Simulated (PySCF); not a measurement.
# Electronic absorption of C4H10BNO

Compound: C4H10BNO.
SMILES with atom numbers: `[CH2:1]=[C:2]([CH3:3])[CH2:4][O:5][BH:6][NH2:7]` (hydrogens: H8, H9 on C1; H10, H11, H12 on C3; H13, H14 on C4; H15 on B6; H16, H17 on N7)

Theory: PySCF, TDDFT B3LYP/def2-SVPD, vertical, gas phase, core orbitals frozen in the response. One conformer (not necessarily the lowest) at the PBE0-D3(BJ)/def2-SVP geometry, without solvent, vibrations or thermal averaging. Torsions of this conformer, `[CH2:1]=[C:2]([CH3:3])[CH2:4][O:5][BH:6][NH2:7]`: C1–C2–C4–O5 -131°, C2–C4–O5–B6 179°, C4–O5–B6–N7 0°, H–N7–B6–O5 180°, H–N7–B6–O5 -1°.

Problem. List the vertical singlet excitations with oscillator strengths and describe the spectrum.

Solution. 

```
state  E (eV)  λ (nm)       f  |μ| (D)  main configurations (H = HOMO, L = LUMO)
   S1    6.43   192.9   0.021     0.94                    H→L+1 (50%), H→L (41%)
   S2    6.71   184.9   0.037     1.20                H-1→L (79%), H-1→L+1 (14%)
   S3    6.88   180.2   0.054     1.44     H-1→L+1 (53%), H→L (20%), H→L+1 (16%)
   S4    7.03   176.3   0.065     1.56                    H→L+2 (64%), H→L (13%)
   S5    7.08   175.1   0.141     2.29   H→L+2 (25%), H→L+1 (22%), H-1→L+1 (19%)
   S6    7.31   169.6   0.113     2.02                   H→L+3 (72%), H→L+4 (9%)
   S7    7.45   166.5   0.031     1.06                               H→L+4 (82%)
   S8    7.49   165.6   0.025     0.94                               H-2→L (76%)
   S9    7.67   161.6  0.0004     0.12                             H-1→L+2 (80%)
  S10    7.78   159.3  0.0088     0.55              H-1→L+4 (69%), H-1→L+3 (20%)
```

Triplets (Tamm–Dancoff): T1 4.36 eV, H→L (72%), H→L+1 (22%); T2 6.37 eV, H→L+1 (59%), H→L (21%), H→L+2 (11%); T3 6.51 eV, H-1→L (62%), H-1→L+1 (14%), H-1→L+3 (9%); T4 6.63 eV, H-1→L+3 (51%), H-1→L+1 (34%).

The lowest singlet lies at 6.43 eV (193 nm, vacuum ultraviolet) and is weak; its leading configuration is HOMO→LUMO+1 (50%). The most intense listed level is S5 at 7.08 eV (175 nm, f = 0.141), 0.65 eV above S1. Löwdin shares by element: HOMO carbon 82% (atoms not listed hold the other 18%); LUMO carbon 53% or more, boron 9% (atoms not listed hold the other 38%). The oscillator strengths of these states sum to 0.498; summed over the whole spectrum of an exact calculation they would give the number of electrons, 54 (Thomas–Reiche–Kuhn). The listed states span 1.36 eV, and the widest gap between neighbours is 0.28 eV (S1 to S2). Weighted by f, the mean energy of these states is 7.11 eV. The vertical ionisation energy (ΔSCF) is 9.21 eV, 1.42 eV above S10. Singlets were solved by full linear response, triplets in the Tamm–Dancoff approximation.

The run took 2.7 min on an Intel Xeon Platinum 8259CL at 2.50 GHz with one thread, shared host with 96 logical CPUs at a one-minute load of 11, and the process peaked at 0.91 GiB of memory.
